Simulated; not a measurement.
The numbers below are computed, except where a source is named.
Task: Rf3+, 101 electrons, occupied as [Rn] 5f14 7s1. Level of theory: Dirac Kohn-Sham, PBE, spin-unpolarised, spherical densities, finite nucleus; Fermi nuclear charge, rms radius 5.95 fm (estimated from 0.836 A^(1/3) + 0.57 fm) (a radial shooting solver on a logarithmic mesh with Libxc functionals). Some entries of the table are withheld. Estimate them.

orbital,occ.,eigenvalue (eV),<r> (bohr)
1s1/2,2,-157149.4,0.01125
2s1/2,2,-30853.24,0.04625
2p1/2,2,-29943.91,(1)
2p3/2,4,-22752.31,(2)
3s1/2,2,-8102.252,0.1214
3p1/2,2,-7670.708,0.1130
3p3/2,4,-5961.661,0.1344
3d3/2,4,-5284.687,0.1151
3d5/2,6,-4967.207,0.1211
4s1/2,2,-2227.731,0.2612
4p1/2,2,(3),0.2575
4p3/2,4,(4),0.2977
4d3/2,4,(5),(6)
4d5/2,6,(7),(8)
4f5/2,6,-724.0193,0.2826
4f7/2,8,-700.8123,0.2879
5s1/2,2,-548.5910,0.5261
5p1/2,2,-461.5065,0.5391
5p3/2,4,-335.0905,0.6224
5d3/2,4,-207.9393,0.6732
5d5/2,6,-189.4814,0.7008
6s1/2,2,-104.9313,1.141
6p1/2,2,-77.6652,1.251
6p3/2,4,-56.7180,1.504
5f5/2,6,-47.1525,0.9221
5f7/2,8,-44.1492,0.9498
7s1/2,1,-27.9326,2.712

Result: 
(1) 2p1/2 <r> (bohr): 0.03662
(2) 2p3/2 <r> (bohr): 0.04863
(3) 4p1/2 eigenvalue (eV): -2022.893
(4) 4p3/2 eigenvalue (eV): -1550.875
(5) 4d3/2 eigenvalue (eV): -1229.308
(6) 4d3/2 <r> (bohr): 0.2903
(7) 4d5/2 eigenvalue (eV): -1147.631
(8) 4d5/2 <r> (bohr): 0.3016

Cost: the calculation behind this needed 0.19 s (wall time) on one thread (processor not recorded).
